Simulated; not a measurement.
Results of a calculation; reference values are marked as such.
Ionisation ladder of barium, from Ba36+ to Ba42+. Each ion is in the ground configuration listed by NIST, and IE = E(next ion) - E(this ion). Code: a radial shooting solver on a logarithmic mesh with Libxc functionals. Model: Dirac Kohn-Sham, BLYP, spin-unpolarised, spherical densities, finite nucleus; open shells fill j = l - 1/2 first; Fermi nuclear charge, rms radius 4.8378 fm.

species,configuration,E (hartree),"IE, Delta-SCF (eV)",<r> HOMO (bohr),"IE, NIST (eV)",kind,error (eV)
Ba36+,[Ar] 3d2,-7149.1820,2449.3,0.234,2452,theory,-2.7
Ba37+,[Ar] 3d1,-7059.1735,2548.3,0.232,2547,theory,+1.3
Ba38+,[Ar],-6965.5267,2820.2,0.264,2814,theory,+6.2
Ba39+,[Ne] 3s2 3p5,-6861.8873,2908.0,0.262,2901,theory,+7.0
Ba40+,[Ne] 3s2 3p4,-6755.0218,2996.3,0.260,2994,theory,+2.3
Ba41+,[Ne] 3s2 3p3,-6644.9094,3085.1,0.258,3081,theory,+4.1
Ba42+,[Ne] 3s2 3p2,-6531.5326,3275.8,0.248,3266,theory,+9.8

Reference values: NIST Atomic Spectra Database (exp. = measured, semi-emp. = semi-empirical, theory = theoretical value adopted there). The ionisation energy per charge of the ion left behind rises most, in proportion, at Ba38+ ([Ar]), from 67.059 to 72.312 eV. Spin polarisation and multiplet splitting are left out, so open shells lie too high by an amount that depends on their filling.

Beside tabulated values, note that spin-unpolarised runs miss the spin-polarisation part of the exchange energy of open shells.

Cost: 8 timed runs behind this took 0.04 to 2.6 s of wall time each (median 0.05 s), on one thread (processor not recorded).
